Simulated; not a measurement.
Single points on `FC(F)(F)c1sc(-c2sc(-c3sc(-c4sc(-c5sc(-c6sc(C(F)(F)F)c7c6OCCO7)c6c5OCCO6)c5c4OCCO5)c4c3OCCO4)c3c2OCCO3)c2c1OCCO2`.

```yaml
crystal:
  periodic: [false, false, false]
  atoms:
    - {symbol: F, position_ang: [10.807240, -4.814211, 1.052486]}
    - {symbol: C, position_ang: [11.440450, -3.615797, 1.143531]}
    - {symbol: F, position_ang: [11.931564, -3.517771, 2.407184]}
    - {symbol: F, position_ang: [12.515779, -3.654519, 0.318285]}
    - {symbol: C, position_ang: [10.512053, -2.501835, 0.802264]}
    - {symbol: S, position_ang: [8.814292, -2.782700, 0.540668]}
    - {symbol: C, position_ang: [8.492900, -1.074952, 0.296921]}
    - {symbol: C, position_ang: [7.156162, -0.613262, 0.035716]}
    - {symbol: S, position_ang: [5.775552, -1.406350, 0.785545]}
    - {symbol: C, position_ang: [4.621664, -0.360470, -0.034053]}
    - {symbol: C, position_ang: [3.208389, -0.482837, 0.145537]}
    - {symbol: S, position_ang: [2.051114, 0.552497, -0.689203]}
    - {symbol: C, position_ang: [0.671618, -0.250241, 0.062147]}
    - {symbol: C, position_ang: [-0.677356, 0.150645, -0.187678]}
    - {symbol: S, position_ang: [-2.051995, -0.586526, 0.635449]}
    - {symbol: C, position_ang: [-3.207254, 0.459297, -0.189207]}
    - {symbol: C, position_ang: [-4.618822, 0.365694, 0.019595]}
    - {symbol: S, position_ang: [-5.776272, 1.337065, -0.882820]}
    - {symbol: C, position_ang: [-7.153367, 0.619079, -0.055302]}
    - {symbol: C, position_ang: [-8.489370, 1.063890, -0.347799]}
    - {symbol: S, position_ang: [-8.794733, 2.737236, -0.779885]}
    - {symbol: C, position_ang: [-10.498025, 2.447840, -0.996443]}
    - {symbol: C, position_ang: [-11.423098, 3.534245, -1.423969]}
    - {symbol: F, position_ang: [-12.421244, 3.741942, -0.528103]}
    - {symbol: F, position_ang: [-12.026254, 3.265268, -2.611182]}
    - {symbol: F, position_ang: [-10.752633, 4.707105, -1.568144]}
    - {symbol: C, position_ang: [-10.821659, 1.127787, -0.716612]}
    - {symbol: C, position_ang: [-9.681100, 0.336644, -0.361594]}
    - {symbol: O, position_ang: [-9.767078, -1.002714, -0.119438]}
    - {symbol: C, position_ang: [-10.996001, -1.557932, -0.591549]}
    - {symbol: C, position_ang: [-12.177856, -0.682318, -0.198584]}
    - {symbol: O, position_ang: [-12.076573, 0.612747, -0.801620]}
    - {symbol: C, position_ang: [-6.720804, -0.337270, 0.864738]}
    - {symbol: C, position_ang: [-5.303225, -0.481817, 0.895045]}
    - {symbol: O, position_ang: [-4.664280, -1.357512, 1.727013]}
    - {symbol: C, position_ang: [-5.560299, -2.319091, 2.287874]}
    - {symbol: C, position_ang: [-6.834651, -1.642887, 2.778260]}
    - {symbol: O, position_ang: [-7.544255, -1.034648, 1.697486]}
    - {symbol: C, position_ang: [-2.531761, 1.326317, -1.052916]}
    - {symbol: C, position_ang: [-1.124174, 1.153639, -1.053892]}
    - {symbol: O, position_ang: [-0.287042, 1.905423, -1.829644]}
    - {symbol: C, position_ang: [-0.931164, 3.078811, -2.333621]}
    - {symbol: C, position_ang: [-2.319159, 2.750528, -2.872311]}
    - {symbol: O, position_ang: [-3.165442, 2.251950, -1.832050]}
    - {symbol: C, position_ang: [1.118412, -1.268861, 0.909973]}
    - {symbol: C, position_ang: [2.530045, -1.397332, 0.956312]}
    - {symbol: O, position_ang: [3.164079, -2.333032, 1.723377]}
    - {symbol: C, position_ang: [2.272746, -3.363491, 2.159435]}
    - {symbol: C, position_ang: [0.965565, -2.769480, 2.672753]}
    - {symbol: O, position_ang: [0.278299, -2.068566, 1.632605]}
    - {symbol: C, position_ang: [5.309594, 0.564935, -0.823804]}
    - {symbol: C, position_ang: [6.727093, 0.421782, -0.796370]}
    - {symbol: O, position_ang: [7.555475, 1.196947, -1.551341]}
    - {symbol: C, position_ang: [6.854726, 1.915213, -2.567793]}
    - {symbol: C, position_ang: [5.572993, 2.532350, -2.021966]}
    - {symbol: O, position_ang: [4.675138, 1.513569, -1.575976]}
    - {symbol: C, position_ang: [9.676102, -0.341496, 0.401657]}
    - {symbol: C, position_ang: [10.822664, -1.154922, 0.678073]}
    - {symbol: O, position_ang: [12.070065, -0.638228, 0.836902]}
    - {symbol: C, position_ang: [12.161663, 0.717661, 0.385126]}
    - {symbol: C, position_ang: [10.963671, 1.529859, 0.857920]}
    - {symbol: O, position_ang: [9.748304, 1.017111, 0.308851]}
    - {symbol: H, position_ang: [-10.962780, -1.669870, -1.700732]}
    - {symbol: H, position_ang: [-11.084866, -2.563829, -0.136410]}
    - {symbol: H, position_ang: [-12.220868, -0.578117, 0.910127]}
    - {symbol: H, position_ang: [-13.131461, -1.120231, -0.552493]}
    - {symbol: H, position_ang: [-5.022329, -2.804460, 3.125212]}
    - {symbol: H, position_ang: [-5.812204, -3.092302, 1.525750]}
    - {symbol: H, position_ang: [-6.579425, -0.875272, 3.545361]}
    - {symbol: H, position_ang: [-7.522938, -2.382611, 3.231932]}
    - {symbol: H, position_ang: [-1.011067, 3.842336, -1.525701]}
    - {symbol: H, position_ang: [-0.282229, 3.476935, -3.137807]}
    - {symbol: H, position_ang: [-2.238878, 1.994910, -3.687415]}
    - {symbol: H, position_ang: [-2.810630, 3.657923, -3.273856]}
    - {symbol: H, position_ang: [2.795987, -3.917287, 2.962891]}
    - {symbol: H, position_ang: [2.064635, -4.063235, 1.317520]}
    - {symbol: H, position_ang: [0.282542, -3.567612, 3.023165]}
    - {symbol: H, position_ang: [1.173790, -2.077221, 3.520950]}
    - {symbol: H, position_ang: [6.609516, 1.233724, -3.415380]}
    - {symbol: H, position_ang: [7.545030, 2.700693, -2.933306]}
    - {symbol: H, position_ang: [5.813684, 3.220811, -1.179121]}
    - {symbol: H, position_ang: [5.041721, 3.102288, -2.808642]}
    - {symbol: H, position_ang: [12.219196, 0.740007, -0.727452]}
    - {symbol: H, position_ang: [13.104968, 1.123764, 0.799298]}
    - {symbol: H, position_ang: [11.045154, 2.581640, 0.520364]}
    - {symbol: H, position_ang: [10.914968, 1.514961, 1.971878]}
basis:
  gaussian: {orbitals: 6-31G, fitting: {mean_field: def2-universal-jkfit}}
hamiltonian: {xc: hf}
scf: {omitted_lower_state_checks: [starts]}
output: {orbitals: {seedname: orbitals}}
```

The file start.molden holds the orbitals of an earlier run on this structure, at another level or in another basis.

```sh
$ dft run in.yaml --threads 11 --pin off --events-out ev --progress --plain --max-ram 174080MiB --backend cuda --devices 0, --max-vram 75GiB
```

Shortened log:

```
Functional definition: HF
5436 factors; integrals over basis functions are off by at most 4.1e-2 eV
mean field evaluation 1: about -145045.3436 eV, gradient 9.4e1 eV
mean field evaluation 2: about -145066.0632 eV, gradient 4.9e1 eV
mean field evaluation 4: about -145071.0337 eV, gradient 2.7e0 eV
mean field evaluation 8: about -145071.0794 eV, gradient 3.7e-4 eV
mean field -145071.07935392 eV, -5331.2638335472 hartree, gradient 2.2e-5 eV, S^2 0.000000; 0 other end points of the search recorded, 0 dependent functions left out
reference -145071.07935392 eV, -5331.2638335472 hartree; 249, 249 occupied and 381, 381 virtual orbitals, 5436 factors
Total energy: -145071.07935392 eV, -5331.2638335472 hartree
Checks for a lower state left out: starts
```

It took 7 s on 11 threads of AMD EPYC 7R13 on a shared host and a whole NVIDIA H100 80GB HBM3, peak host memory 1.3 GiB.

First input, but with `gaussian: {orbitals: def2-TZVP, fitting: {mean_field: def2-universal-jkfit}, initial_orbitals: start.molden}`, `hamiltonian: {xc: pbe0, dispersion: d4}` (abridged; 21 s):

```
Functional definition: PBE0
mean field -145594.05538999 eV, -5350.4828483868 hartree, gradient 1.7e-5 eV, S^2 0.000000
Total energy: -145597.71141490 eV, -5350.6172048242 hartree
Checks for a lower state left out: starts
```

First input, but with `gaussian: {orbitals: def2-SVP, fitting: {mean_field: def2-universal-jkfit}, initial_orbitals: start.molden}`, `hamiltonian: {xc: pbe0, dispersion: d4}`, `output: {forces: true, orbitals: {seedname: orbitals}}` (abridged; 15 s):

```
Functional definition: PBE0
mean field -145481.50412612 eV, -5346.3466657296 hartree, gradient 1.4e-5 eV, S^2 0.000000
Total energy: -145485.16013796 eV, -5346.4810216867 hartree
Atom 0 force     0.469750     0.840248     0.071306 eV/Å
Atom 1 force     0.440394    -0.437457     0.149151 eV/Å
Atom 2 force    -0.340574    -0.106205    -0.903836 eV/Å
Atom 3 force    -0.752303    -0.014351     0.598284 eV/Å
Atom 4 force    -0.110625     0.428529    -0.063829 eV/Å
Atom 5 force     0.311330     0.495550    -0.007191 eV/Å
Atom 6 force     0.623313    -0.032250     0.093409 eV/Å
Atom 7 force    -0.493259     0.296373    -0.207823 eV/Å
Atom 8 force     0.053877     0.474867    -0.401521 eV/Å
Atom 9 force     0.579543     0.182725    -0.157808 eV/Å
Atom 10 force    -0.566975    -0.171522     0.168574 eV/Å
Atom 11 force    -0.063890    -0.471096     0.413032 eV/Å
Atom 12 force     0.521649    -0.263578     0.201199 eV/Å
Atom 13 force    -0.514904     0.277009    -0.193709 eV/Å
Atom 14 force     0.058090     0.457773    -0.421218 eV/Å
Atom 15 force     0.559736     0.144245    -0.202871 eV/Å
Atom 16 force    -0.577085    -0.165023     0.175856 eV/Å
Atom 17 force    -0.044388    -0.438079     0.444607 eV/Å
Atom 18 force     0.486102    -0.273789     0.228757 eV/Å
Atom 19 force    -0.615622     0.026499    -0.098320 eV/Å
Atom 20 force    -0.332450    -0.488765     0.068836 eV/Å
Atom 21 force     0.124355    -0.417078     0.132178 eV/Å
Atom 22 force    -0.446545     0.435472    -0.195418 eV/Å
Atom 23 force     0.702485    -0.109405    -0.654474 eV/Å
Atom 24 force     0.424912     0.229548     0.851345 eV/Å
Atom 25 force    -0.500992    -0.830742     0.100956 eV/Å
Atom 26 force    -0.144590     0.248019    -0.099269 eV/Å
Atom 27 force     0.304052    -0.057186     0.009057 eV/Å
Atom 28 force    -0.483221     0.440858    -0.285114 eV/Å
Atom 29 force     0.180864     0.089242     0.018464 eV/Å
Atom 30 force     0.016522     0.178878    -0.037295 eV/Å
Atom 31 force     0.607169    -0.262149     0.269023 eV/Å
Atom 32 force    -0.276301     0.165182    -0.070250 eV/Å
Atom 33 force     0.306125     0.084518    -0.097963 eV/Å
Atom 34 force    -0.655752     0.043014    -0.151720 eV/Å
Atom 35 force     0.095834     0.122484    -0.110145 eV/Å
Atom 36 force    -0.077721     0.112509    -0.131315 eV/Å
Atom 37 force     0.709476     0.079683     0.009205 eV/Å
Atom 38 force    -0.299629    -0.099226     0.093295 eV/Å
Atom 39 force     0.271786    -0.135621     0.121728 eV/Å
Atom 40 force    -0.660539     0.102275     0.144889 eV/Å
Atom 41 force     0.076865    -0.143731     0.104820 eV/Å
Atom 42 force    -0.105518    -0.103238     0.124127 eV/Å
Atom 43 force     0.641213    -0.221152    -0.030504 eV/Å
Atom 44 force    -0.268170     0.162160    -0.099694 eV/Å
Atom 45 force     0.303730     0.078045    -0.106436 eV/Å
Atom 46 force    -0.659093     0.050220    -0.173994 eV/Å
Atom 47 force     0.100750     0.127474    -0.092457 eV/Å
Atom 48 force    -0.074395     0.127289    -0.121807 eV/Å
Atom 49 force     0.673056     0.075868     0.058248 eV/Å
Atom 50 force    -0.315009    -0.082860     0.084914 eV/Å
Atom 51 force     0.279929    -0.173474     0.061338 eV/Å
Atom 52 force    -0.694183    -0.079008    -0.011009 eV/Å
Atom 53 force     0.069529    -0.119669     0.102586 eV/Å
Atom 54 force    -0.102917    -0.137328     0.098356 eV/Å
Atom 55 force     0.662890    -0.055676     0.162106 eV/Å
Atom 56 force    -0.311550     0.050031    -0.004620 eV/Å
Atom 57 force     0.156918    -0.251233     0.069610 eV/Å
Atom 58 force    -0.621638     0.277084    -0.245480 eV/Å
Atom 59 force    -0.020274    -0.179100     0.021591 eV/Å
Atom 60 force    -0.175226    -0.091779    -0.038333 eV/Å
Atom 61 force     0.484114    -0.459078     0.242171 eV/Å
Atom 62 force     0.014027     0.045163     0.316338 eV/Å
Atom 63 force     0.024872     0.287662    -0.114959 eV/Å
Atom 64 force     0.017084    -0.002673    -0.320388 eV/Å
Atom 65 force     0.272739     0.125643     0.084752 eV/Å
Atom 66 force    -0.146351     0.143657    -0.221549 eV/Å
Atom 67 force     0.084354     0.225386     0.190479 eV/Å
Atom 68 force    -0.080779    -0.193603    -0.226960 eV/Å
Atom 69 force     0.188648     0.196552    -0.137084 eV/Å
Atom 70 force     0.030975    -0.229621    -0.206719 eV/Å
Atom 71 force    -0.180633    -0.121502     0.213897 eV/Å
Atom 72 force    -0.035944     0.192593     0.241062 eV/Å
Atom 73 force     0.136472    -0.243141     0.123006 eV/Å
Atom 74 force    -0.142230     0.163831    -0.211801 eV/Å
Atom 75 force     0.072390     0.209427     0.217062 eV/Å
Atom 76 force     0.188224     0.213568    -0.109088 eV/Å
Atom 77 force    -0.067063    -0.171206    -0.249199 eV/Å
Atom 78 force     0.078515     0.166659     0.250614 eV/Å
Atom 79 force    -0.191181    -0.212699     0.115669 eV/Å
Atom 80 force    -0.081248    -0.204570    -0.216262 eV/Å
Atom 81 force     0.144605    -0.166286     0.204513 eV/Å
Atom 82 force    -0.017699    -0.034752     0.314293 eV/Å
Atom 83 force    -0.268195    -0.117198    -0.103316 eV/Å
Atom 84 force    -0.022144    -0.298728     0.081991 eV/Å
Atom 85 force    -0.010461    -0.006991    -0.313944 eV/Å
Dipole moment:    -0.007672     0.041020     0.117669 e Å
Checks for a lower state left out: starts
```

Geometry: PBE-D4/def2-SVP.

Single mean-field runs in 6-31G, def2-SVP, def2-TZVP are fitted with def2-universal-jkfit. The restricted singlet is unstable towards broken spin symmetry in Hartree–Fock (as tested in another run); at HF/6-31G this wasn't settled.
